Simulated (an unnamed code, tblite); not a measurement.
Cost and result up the ladder for the cluster SiC3 (4 atoms). The state is a singlet with charge 0. Geometry: PBE-D4/def2-TZVP.

```xyz
4

Si    1.448   -0.124   -0.626
C     0.168    0.426    0.597
C    -0.380   -0.408   -0.505
C    -1.237    0.106    0.535
```

The unnamed code on 4 threads of Arm Neoverse V2 on a shared host; xTB runs through tblite. Times are rough, summed over both states, and most runs start from the orbitals of an earlier one. RPA@PBE/def2-TZVP serves as the yardstick here, not as an exact answer. The other state is a quintet at its own geometry.

The xTB rows come from tblite. B3LYP takes the VWN-RPA correlation. Correlated methods freeze 8 core orbitals. In CCSD on the charge 0 quintet the largest single amplitude is 0.15, so its Hartree–Fock determinant may place the open shell otherwise than the density functionals do. The structure comes from a short search, and lower isomers may exist.

Run but left out: HF/def2-TZVP, HF/def2-TZVPP (singlet: restricted singlet, unstable towards broken spin symmetry); MP2/def2-TZVP, MP2/def2-TZVPP (quintet: a determinant that CCSD turns far, T1 0.053).

Correlated methods converge slowly with the basis.

xTB has no spin-polarisation term.

| level | functions | quintet − singlet (eV) | difference from RPA@PBE/def2-TZVP (eV) | remarks |
| --- | --- | --- | --- | --- |
| r2SCAN0-D4/def2-TZVP | 130 | 3.41 | -0.63 | – |
| GFN1-xTB | 21 | 4.65 | 0.61 | – |
| GFN2-xTB | 21 | 4.35 | 0.31 | – |
| RPA@PBE/def2-TZVP | 130 | 4.04 | 0.00 | – |
| PBE0-D4/def2-TZVP | 130 | 3.66 | -0.38 | – |
| BHLYP-D4/def2-TZVP | 130 | 4.02 | -0.01 | – |
| B3LYP-D4/def2-TZVP | 130 | 3.88 | -0.16 | – |
| r2SCANh-D4/def2-TZVP | 130 | 3.34 | -0.70 | – |
| CCSD(T)/def2-TZVPP | 135 | 4.02 | -0.01 | large T1 (0.053) (quintet), restricted SCF unstable (singlet), spin-contaminated (⟨S²⟩ 6.13) (quintet) |
| PBE-D4/def2-TZVP (with forces) | 130 | 3.51 | -0.52 | – |
| r2SCAN-D4/def2-TZVP | 130 | 3.29 | -0.75 | – |

Q: Estimate how long each takes.

A: PBE-D4/def2-TZVP (with forces) 1.9 s; PBE0-D4/def2-TZVP 2 s; B3LYP-D4/def2-TZVP 2.1 s; BHLYP-D4/def2-TZVP 2.2 s; RPA@PBE/def2-TZVP 2.7 s; r2SCAN-D4/def2-TZVP 4 s; r2SCAN0-D4/def2-TZVP 4.3 s; r2SCANh-D4/def2-TZVP 4.4 s; CCSD(T)/def2-TZVPP 10 s. On shared hardware such times vary by a factor of up to 3.
